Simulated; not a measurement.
Reaction (hydrogenolysis of a Zn–C bond): `C=[CH][ZnH]` + H₂ → `[ZnH2]` + `C=C`

Isolated molecules relaxed with PBE0-D4/def2-TZVP; ΔE leaves out vibrations. CCSD(T)/CBS is the MP2 limit (def2-TZVPP, def2-QZVPP) plus CCSD(T) − MP2 in def2-TZVPP, frozen cores. This one scheme is used for every species. Functionals use def2-TZVPP. B3LYP here is the variant with VWN-RPA as its local correlation; programs differ in this. Scalar relativity is left out up to krypton.

```json
{"level": "revPBE-D4", "ΔE (kJ/mol)": "-26.2", "difference from CCSD(T)/CBS": "3.5"}
{"level": "B97M-V", "ΔE (kJ/mol)": "-45.9", "difference from CCSD(T)/CBS": "-16.2"}
{"level": "PBE0-D4", "ΔE (kJ/mol)": "-34.3", "difference from CCSD(T)/CBS": "-4.6"}
{"level": "r2SCANh-D4", "ΔE (kJ/mol)": "-32.1", "difference from CCSD(T)/CBS": "-2.4"}
{"level": "r2SCAN0-D4", "ΔE (kJ/mol)": "-34.9", "difference from CCSD(T)/CBS": "-5.2"}
{"level": "CAM-B3LYP-D4", "ΔE (kJ/mol)": "-39.0", "difference from CCSD(T)/CBS": "-9.3"}
{"level": "ωB97M-V", "ΔE (kJ/mol)": "-35.1", "difference from CCSD(T)/CBS": "-5.4"}
{"level": "PBE", "ΔE (kJ/mol)": "-31.4", "difference from CCSD(T)/CBS": "-1.7"}
{"level": "r2SCAN", "ΔE (kJ/mol)": "-30.8", "difference from CCSD(T)/CBS": "-1.1"}
{"level": "B3LYP", "ΔE (kJ/mol)": "-40.1", "difference from CCSD(T)/CBS": "-10.4"}
{"level": "CCSD/def2-SVP", "ΔE (kJ/mol)": "-39.1", "difference from CCSD(T)/CBS": "-9.4"}
{"level": "CCSD(T)/def2-SVP", "ΔE (kJ/mol)": "-35.1", "difference from CCSD(T)/CBS": "-5.4"}
{"level": "MP2/def2-TZVPP", "ΔE (kJ/mol)": "-21.8", "difference from CCSD(T)/CBS": "7.9"}
{"level": "CCSD/def2-TZVPP", "ΔE (kJ/mol)": "-36.9", "difference from CCSD(T)/CBS": "-7.2"}
{"level": "HF/def2-QZVPP", "ΔE (kJ/mol)": "-59.3", "difference from CCSD(T)/CBS": "-29.6"}
{"level": "SCS-MP2/def2-QZVPP", "ΔE (kJ/mol)": "-28.3", "difference from CCSD(T)/CBS": "1.4"}
{"level": "CCSD(T)/CBS", "ΔE (kJ/mol)": "-29.7", "difference from CCSD(T)/CBS": "0"}
```

Largest T1 diagnostic among the species: 0.016.

Leaving LDA and LC-ωPBE aside and taking each functional with its dispersion term where it has one, the values spread over 19.7 kJ/mol, from B97M-V to revPBE-D4. At CCSD(T), def2-SVP lies −5.4 kJ/mol from the extrapolated value and def2-TZVPP −1.5 kJ/mol. The D4 term adds +5.1 kJ/mol with B3LYP and +2.7 kJ/mol with PBE0; it sums over pairs of atoms, weighted by their polarisabilities, and B3LYP, whose exchange is more repulsive, gets the larger term.

Wall-clock times of runs on species here (2 to 7 atoms): CCSD(T)/def2-SVP single point (2 runs), 0.1 to 0.35 s each; PBE-D4/def2-TZVPP single point (4 runs), 0.1 to 2.8 s each; r2SCANh-D4/def2-TZVPP single point (4 runs), 0.2 to 5.5 s each; CCSD(T)/def2-TZVPP single point (2 runs), 0.1 to 2.7 s each; wB97M-V/def2-TZVPP single point (4 runs), 0.15 to 12 s each; PBE0-D4/def2-TZVP vibrational analysis (4 runs), 0.15 to 89 s each. They ran on 2 threads of AMD EPYC 7R13 or Arm Neoverse V1 (where recorded). Some hosts were shared with other jobs. The program was a development build.
